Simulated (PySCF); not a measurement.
The aim was a calculation of H3Sb, charge -1, doublet, at the geometry of the source list (a state made from the parent by changing its charge; the spin is typed, not shown lowest) (core potentials on Sb) (in this run its highest filled SCF level lies above zero, so its values depend strongly on the basis, on diffuse functions most of all) with BHANDHLYP/def2-SVPD, TDA in PySCF.

The PySCF input:
```python
from pyscf import gto, scf, dft, tdscf

mol = gto.M(
    atom='''
Sb    0.00730000   -0.01090000    0.74510000
H    -0.88780000   -1.05330000   -0.24620000
H    -0.47700000    1.26950000   -0.23690000
H     1.35750000   -0.20530000   -0.26200000
''',
    basis='def2-svpd',
    ecp={'Sb': 'def2-svpd'},
    charge=-1,
    spin=1,
    verbose=4,
)

mf = dft.UKS(mol)
mf.xc = 'bhandhlyp'
mf.kernel()
td = mf.TDA()
td.nstates = 5
td.max_cycle = 1
td.kernel()
td.analyze(verbose=3)
```

Output, abridged:

```
Set gradient conv threshold to 3.16228e-05
tot grids = 51384
init E= -215.891251096053

cycle= 1 E= -240.596549735631  delta_E= -24.7  |g|= 1.58  |ddm|= 7.65

cycle= 2 E= -241.006586880731  delta_E= -0.41  |g|= 1.35  |ddm|= 18.4
cycle= 3 E= -241.882313594427  delta_E= -0.876  |g|= 0.0543  |ddm|= 16.7
cycle= 4 E= -241.886325939191  delta_E= -0.00401  |g|= 0.0265  |ddm|= 1.34
cycle= 5 E= -241.887175319066  delta_E= -0.000849  |g|= 0.00961  |ddm|= 0.534
cycle= 6 E= -241.887480774262  delta_E= -0.000305  |g|= 0.00427  |ddm|= 0.135
cycle= 7 E= -241.887614095101  delta_E= -0.000133  |g|= 0.00203  |ddm|= 0.209
cycle= 8 E= -241.887682319664  delta_E= -6.82e-05  |g|= 0.00156  |ddm|= 0.172
cycle= 9 E= -241.887736975891  delta_E= -5.47e-05  |g|= 0.00145  |ddm|= 0.155
cycle= 10 E= -241.887817549955  delta_E= -8.06e-05  |g|= 0.00122  |ddm|= 0.244
cycle= 11 E= -241.887984668196  delta_E= -0.000167  |g|= 0.00106  |ddm|= 0.63
cycle= 12 E= -241.88797662967  delta_E= 8.04e-06  |g|= 0.00073  |ddm|= 0.0411
cycle= 13 E= -241.888042358424  delta_E= -6.57e-05  |g|= 0.00105  |ddm|= 0.473
cycle= 14 E= -241.888044450634  delta_E= -2.09e-06  |g|= 0.000151  |ddm|= 0.0248
cycle= 15 E= -241.888046365718  delta_E= -1.92e-06  |g|= 0.000263  |ddm|= 0.0744
cycle= 16 E= -241.88804650298  delta_E= -1.37e-07  |g|= 8.77e-05  |ddm|= 0.0119
cycle= 17 E= -241.888046518132  delta_E= -1.52e-08  |g|= 1.45e-05  |ddm|= 0.00459
cycle= 18 E= -241.888046518339  delta_E= -2.07e-10  |g|= 9.6e-06  |ddm|= 0.000594
Extra cycle  E= -241.888046518447  delta_E= -1.08e-10  |g|= 5.15e-06  |ddm|= 0.000164
converged SCF energy = -241.888046518447  <S^2> = 0.75078576  2S+1 = 2.0007856

******** <class 'pyscf.tdscf.uks.TDA'> for <class 'pyscf.dft.uks.UKS'> ********
nstates = 5
deg_eia_thresh = 1.000e-03
wfnsym = None
conv_tol = 1e-05
eigh lindep = 1e-12
eigh level_shift = 0
eigh max_cycle = 1

TD-SCF states [0, 1, 2, 3, 4] not converged.
Excitation energies (eV)
[0.24365319 0.29959943 2.35387376 2.37890863 2.39527965]

** Excitation energies and oscillator strengths **
Excited State   1:      0.24365 eV   5088.55 nm  f=0.0007
Excited State   2:      0.29960 eV   4138.33 nm  f=0.0011
Excited State   3:      2.35387 eV    526.72 nm  f=0.0012
Excited State   4:      2.37891 eV    521.18 nm  f=0.0001
Excited State   5:      2.39528 eV    517.62 nm  f=0.0046
```

Diagnose this run.

td.max_cycle is too small. The SCF converges, but the TDA step doesn't: `TD-SCF states [0, 1, 2, 3, 4] not converged.`. Mend: leave the default.
```diff
 td.nstates = 5
-td.max_cycle = 1
 td.kernel()
```
In the mended run the five TDA states converge, to 0.209, 0.256, 2.330, 2.357 and 2.365 eV. The SCF energy, -241.88805 Eh, is the same in both runs.
